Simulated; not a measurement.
Cm2+, 94 electrons, occupied as [Rn] 5f8. Method: Dirac Kohn-Sham, PBEsol, spin-unpolarised, spherical densities, finite nucleus; open shells are shared between the two j in proportion to 2j + 1; Fermi nuclear charge, rms radius 5.8153 fm; computed with a radial shooting solver on a logarithmic mesh with Libxc functionals.

Normalised radial functions P(r) = r R(r) (large component), r in bohr:

r           6s1/2
0.002524   0.1222
0.002962   0.1290
0.003449   0.1342
0.004047   0.1378
0.004749   0.1388
0.005529   0.1363
0.006488   0.1294
0.007614   0.1169
0.008935   0.0979
0.0104     0.0730
0.01221    0.0394
0.01432   -0.0015
0.01668   -0.0457
0.01957   -0.0950
0.02297   -0.1425
0.02673   -0.1799
0.03137   -0.2033
0.03682   -0.2015
0.04321   -0.1672
0.0503    -0.1017
0.05903   -0.0021
0.06927    0.1139
0.08064    0.2159
0.09463    0.2820
0.111      0.2738
0.1293     0.1812
0.1517     0.0059
0.178     -0.2007
0.2089    -0.3605
0.2432    -0.3954
0.2854    -0.2672
0.3349     0.0049
0.3899     0.3067
0.4576     0.5359
0.537      0.5566
0.6251     0.3454
0.7336    -0.0592
0.8609    -0.5133
1.01      -0.8683
1.176     -1.0284
1.38      -0.9999
1.62      -0.8241
1.886     -0.5980
2.213     -0.3701
2.597     -0.1966
3.023     -0.0924
3.547     -0.0349
4.163     -0.0107
4.885     -0.0026
5.687     -0.0005
6.674     -0.0001
7.832     0.0000
9.118     0.0000
10.7      0.0000

6s1/2: eigenvalue -66.118 eV, 5 radial nodes at r = 0.0142, 0.0592, 0.152, 0.334, 0.718 bohr, <r> = 1.36 bohr, 90 % of the charge inside 1.94 bohr.

Run time: the calculation behind this took 0.18 s (wall time) on one thread (processor not recorded).
